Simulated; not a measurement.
Reactions of CH$_{9}$BClNSi$_{2}$, SMILES `CB(Cl)N([SiH3])[SiH3]`.

Program: an electronic-structure code. Geometries: PBE0-D4/def2-TZVP. ΔE: electronic, gas phase. CCSD(T)/CBS is the MP2 limit (def2-TZVPP, def2-QZVPP) plus CCSD(T) − MP2 in def2-TZVPP, frozen cores. This one scheme is used for every species. DFT in def2-TZVPP. B3LYP here is the variant with VWN-RPA as its local correlation; programs differ in this. For Br, Ga outer-core shells are correlated without core-valence functions, which leaves a few kJ/mol of doubt a bond. Scalar relativity is left out up to krypton. Each species was taken in one conformer, which may not be the lowest. Close contacts that the SMILES don't draw, and that count in the energies: Br···B 2.47 Å in `CBCBr`.

```
                                                                                reaction  B3LYP-D4 (kcal/mol)  PBE0-D4 (kcal/mol)
                         `CB(Cl)N([SiH3])[SiH3]` + `CBr` → `CB(Cl)CBr` + `[SiH3]N[SiH3]`                 24.6                24.4
                   `CB(Cl)N([SiH3])[SiH3]` + `CBCBr` → `CB(Cl)CBr` + `CBN([SiH3])[SiH3]`                 -0.4                 0.6
           `CB(Cl)N([SiH3])[SiH3]` + `OBB[SiH3]` → `CB(Cl)B[SiH3]` + `OBN([SiH3])[SiH3]`                 -3.9                -3.5
`CB(Cl)N([SiH3])[SiH3]` + `B1C[SiH2][SiH2]1` → `CBN([SiH3])[SiH3]` + `Cl[SiH]1CB[SiH2]1`                  0.7                 2.5
                 `CB(Cl)N([SiH3])[SiH3]` + `CC(=O)O` → `CB(Cl)OC(C)=O` + `[SiH3]N[SiH3]`                  2.2                 3.9
                         `CB(Cl)N([SiH3])[SiH3]` + CH₃NH₂ → `CNB(C)Cl` + `[SiH3]N[SiH3]`                 -7.2                -6.7
      `CB(Cl)N([SiH3])[SiH3]` + `C=[CH][GaH2]` → `C=CB(C)Cl` + `[SiH3][N]([SiH3])[GaH2]`                  4.9                 5.5
                   `CB(Cl)N([SiH3])[SiH3]` + `CCOBF` → `CCOB(C)Cl` + `FBN([SiH3])[SiH3]`                 -1.5                -0.9
                       `CB(Cl)N([SiH3])[SiH3]` + `BNC` → `CNB(C)Cl` + `BN([SiH3])[SiH3]`                  1.0                 1.4
 `CB(Cl)N([SiH3])[SiH3]` + `B[CH2][Zn][CH3]` → `BCB(C)Cl` + `[CH3][Zn][N]([SiH3])[SiH3]`                 18.0                18.6
```

(1) Give the CCSD(T)/CBS values in the same order. (Estimate.)

Largest T1 diagnostic: 0.015, for `B1C[SiH2][SiH2]1`.

Results:

(1) The calculation gave: 24.2, 0.4, -3.6, 1.3, 3.0, -6.5, 4.8, -1.4, 0.8, 17.3 kcal/mol.

Wall-clock times of runs on species here (5 to 15 atoms): PBE0-D4/def2-TZVPP single point (26 runs), 0.85 to 25 s each on 2 to 4 threads, plus one NVIDIA H100 GPU for 5 of the runs; CCSD(T)/def2-QZVPP single point, 17 s on one NVIDIA H100 GPU, with 2 threads; PBE0-D4/def2-TZVP relaxation (26 runs), 4.4 s to 1.9 min each on 2 to 4 threads, plus one NVIDIA H100 GPU for 5 of the runs; PBE0-D4/def2-TZVP vibrational analysis (18 runs), 25 s to 5.3 min each on 2 to 4 threads, plus one NVIDIA H100 GPU for 3 of the runs. They ran on various AMD EPYC, Arm Neoverse and Intel Xeon processors (where recorded). Some hosts and some GPUs were shared with other jobs. The program was a development build.
